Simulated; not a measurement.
Basis sets compared for cis-TcCl(CO)4(PEt3) (C₁₀H₁₅ClO₄PTc). The state is a singlet with charge 0. Geometry r2SCAN-D4/def2-SVP. The program on 2 threads of AMD EPYC 7R13 on a shared host and a share (18 GiB) of an NVIDIA H100 80GB HBM3; times are rough, and most runs start from earlier orbitals.

```xyz
32

C     0.174    0.186   -3.057
C     1.235   -0.235    1.317
C     1.405    1.015    2.175
C    -1.685   -0.009    1.155
C    -1.770   -0.861    2.417
C    -0.243   -1.958   -0.465
C     1.073   -2.491   -1.026
C    -0.001    2.967   -2.967
C     1.882    1.649   -1.342
C    -2.040    1.403   -1.817
Cl   -0.471    3.127    0.145
O     0.296   -0.610   -3.892
O     0.038    3.841   -3.712
O     3.001    1.741   -1.105
O    -3.185    1.368   -1.859
P    -0.172   -0.205    0.120
Tc   -0.061    1.488   -1.692
H     1.098   -1.135    1.944
H     2.143   -0.413    0.716
H     0.524    1.198    2.809
H     2.279    0.900    2.835
H     1.539    1.916    1.562
H    -2.535   -0.215    0.481
H    -1.731    1.070    1.382
H    -1.722   -1.941    2.202
H    -0.967   -0.622    3.130
H    -2.727   -0.675    2.930
H    -0.586   -2.588    0.374
H    -1.035   -1.990   -1.234
H     1.839   -2.588   -0.241
H     0.925   -3.489   -1.465
H     1.478   -1.843   -1.818
```

In the def2 sets Tc takes a core potential; there is no spin–orbit coupling. Single mean-field runs in def2-TZVP are fitted with def2-universal-jkfit.

Binding counts from free atoms (C triplet, Cl doublet, O triplet, P quartet, Tc sextet, H doublet) in the same basis, without a counterpoise term.

```json
{"level": "PBE-D4/def2-SVP", "functions": "338", "energy (Eh)": "-1571.7482", "HOMO (eV)": "-5.35", "LUMO (eV)": "-2.47", "binding per atom (eV)": "4.78", "wall time": "2.9 s"}
{"level": "PBE0-D4/def2-SVP", "functions": "338", "energy (Eh)": "-1571.7836", "HOMO (eV)": "-6.56", "LUMO (eV)": "-1.65", "binding per atom (eV)": "4.63", "wall time": "2.9 s"}
```

Q: Estimate the rows for PBE-D4/def2-TZVP (with forces), PBE0-D4/def2-TZVP.

A: 
```
                         level  functions  energy (Eh)  HOMO (eV)  LUMO (eV)  binding per atom (eV)  wall time
PBE-D4/def2-TZVP (with forces)        638   -1572.8297      -5.58      -2.65                   4.72      6.5 s
             PBE0-D4/def2-TZVP        638   -1572.8559      -6.73      -1.77                   4.58      5.5 s
```
